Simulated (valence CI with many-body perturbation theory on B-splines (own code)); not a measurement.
## Level structure of Lr²⁰⁺

Level of theory: configuration interaction combined with many-body perturbation theory (CI+MBPT): five valence electrons over a frozen Dirac-Fock core [Xe] 4f14 5d10, radial functions for each j: 7 s, 7 p, 7 d, 7 f, 4 g, 2 h, with the one-electron correlation potential Σ1, the two-electron term Σ2, the three-electron term Σ3, Breit, model QED; selected CI, second order for the rest, scaled by the run's own slope (own B-spline code, finite nucleus).

No measured spectrum was set against this ion. As an estimate, terms of the open shell hold to a few per cent of their energy, and close levels can change places. Among the levels kept, up to 1500 cm⁻¹ of a level comes from second order outside the variational space, and about a tenth of that is noise between levels of different J, which matters for small intervals.

Levels 181 to 212 of 212, with energies above the lowest level, (5f5/2^3 6s^2) J=9/2. "Leading %" is the weight of the configuration and term that name the level; weights of strongly mixed levels are sums over their largest components and can fall short. In the jj column 3d3/2^4 stands for four electrons in 3d with j = 3/2. Lifetimes count E1, E2, E3, M1 and M2 decay at the calculated energies, and are blank where another channel may lead or the interval is too uncertain; long ones can be off by a factor of two.

| No. | Configuration | Term | J | E (cm⁻¹) | Leading % | Lifetime | g | Leading jj |
| --- | --- | --- | --- | --- | --- | --- | --- | --- |
| 181 | 5f4.6s | 2G | 9/2 | 273090 | 27 | 4.00 ns | 1.121 | 5f5/2^2 5f7/2^2 6s (60 %) |
| 182 | 5f4.6s | 2I | 11/2 | 273120 | 22 | 9.25 ns | 1.080 | 5f5/2 5f7/2^3 6s (48 %) |
| 183 | 5f4.6s | 4F | 7/2 | 274480 | 35 | 2.28 ns | 1.124 | 5f5/2^2 5f7/2^2 6s (56 %) |
| 184 | 5f.6s2.6p2 | 2F° | 5/2 | 274510 | 39 |  | 0.852 | 5f5/2 6s^2 6p1/2^2 (97 %) |
| 185 | 5f4.6s | 2L | 15/2 | 274780 | 50 | 67.6 ns | 1.020 | 5f5/2^2 5f7/2^2 6s (92 %) |
| 186 | 5f4.6s | 2I | 13/2 | 275070 | 29 | 31.7 ns | 1.088 | 5f5/2^2 5f7/2^2 6s (74 %) |
| 187 | 5f3.6s.6p | 6G | 3/2 | 275380 | 23 | 8.16 ns | 0.685 | 5f5/2^3 6s 6p1/2 (63 %) |
| 188 | 5f4.6s | 2G | 7/2 | 275570 | 38 | 54.4 ns | 0.994 | 5f5/2 5f7/2^3 6s (53 %) |
| 189 | 5f3.6s.6p | 6I | 7/2 | 276830 | 22 | 434 ps | 0.828 | 5f5/2^3 6s 6p1/2 (52 %) |
| 190 | 5f4.6s | 4D | 5/2 | 276910 | 33 | 25.9 ns | 1.173 | 5f5/2^2 5f7/2^2 6s (64 %) |
| 191 | 5f4.6s | 4F | 9/2 | 277480 | 23 | 2.14 ns | 1.124 | 5f5/2 5f7/2^3 6s (46 %) |
| 192 | 5f4.6s | 4F | 3/2 | 277480 | 31 | 39.2 ns | 1.065 | 5f5/2 5f7/2^3 6s (83 %) |
| 193 | 5f4.6s | 2I | 13/2 | 278110 | 33 | 76.1 ns | 1.079 | 5f5/2 5f7/2^3 6s (43 %) |
| 194 | 5f4.6s | 4F | 5/2 | 278630 | 26 | 30.8 ns | 1.192 | 5f5/2 5f7/2^3 6s (68 %) |
| 195 | 5f4.6s | 2L | 17/2 | 278960 | 53 | 197 ns | 1.059 | 5f5/2 5f7/2^3 6s (81 %) |
| 196 | 5f4.6s | 2H | 11/2 | 279540 | 37 | 42.4 ns | 1.062 | 5f5/2 5f7/2^3 6s (46 %) |
| 197 | 5f4.6s | 4P | 3/2 | 280130 | 36 | 4.02 ns | 1.230 | 5f5/2^2 5f7/2^2 6s (60 %) |
| 198 | 5f4.6s | 2H | 9/2 | 280390 | 23 | 2.78 ns | 1.090 | 5f5/2^2 5f7/2^2 6s (44 %) |
| 199 | 5f4.6s | 2K | 15/2 | 280610 | 51 | 118 ns | 1.102 | 5f5/2 5f7/2^3 6s (87 %) |
| 200 | 5f4.6s | 2H | 9/2 | 281340 | 27 | 26.4 ns | 1.040 | 5f5/2 5f7/2^3 6s (73 %) |
| 201 | 5f4.6s | 2D | 5/2 | 281680 | 29 | 15.0 ns | 1.088 | 5f5/2 5f7/2^3 6s (50 %) |
| 202 | 5f4.6s | 2F | 7/2 | 281960 | 18 | 1.36 ns | 0.923 | 5f5/2 5f7/2^3 6s (44 %) |
| 203 | 5f4.6s | 4H | 11/2 | 281990 | 35 | 23.4 ns | 1.065 | 5f5/2 5f7/2^3 6s (62 %) |
| 204 | 5f4.6s | 4F | 9/2 | 283540 | 15 | 533 ps | 1.035 | 5f5/2^3 6s 6p1/2 (41 %) |
| 205 | 5f4.6s | 2D | 3/2 | 284600 | 48 | 13.1 ns | 0.942 | 5f5/2 5f7/2^3 6s (50 %) |
| 206 | 5f4.6s | 2N | 21/2 | 284610 | 74 | 1.45 ms | 1.071 | 5f5/2 5f7/2^3 6s (79 %) |
| 207 | 5f3.6s.6p | 6H | 5/2 | 285030 | 33 | 2.43 ns | 0.651 | 5f5/2^3 6s 6p1/2 (72 %) |
| 208 | 5f4.6s | 2G | 9/2 | 285580 | 33 | 4.03 ns | 1.138 | 5f5/2 5f7/2^3 6s (64 %) |
| 209 | 5f4.6s | 4H | 13/2 | 286510 | 41 | 35.5 ns | 1.110 | 5f5/2^2 5f7/2^2 6s (60 %) |
| 210 | 5f3.6s.6p | 2I | 11/2 | 286640 | 18 | 703 ps | 1.014 | 5f5/2^2 5f7/2 6s 6p1/2 (57 %) |
| 211 | 5f4.6s | 4D | 1/2 | 286910 | 49 | 1.33 ns | 0.362 | 5f5/2^2 5f7/2^2 6s (71 %) |
| 212 | 5f4.6s | 2I | 13/2 | 287890 | 52 | 61.3 ns | 1.028 | 5f5/2 5f7/2^3 6s (82 %) |

Where two levels of one J and parity lie close, their mixing, g and order are uncertain.

Time and hardware: the calculation behind this took 30 min on one thread of Intel Xeon at 2.3 GHz. The host was shared with other jobs.
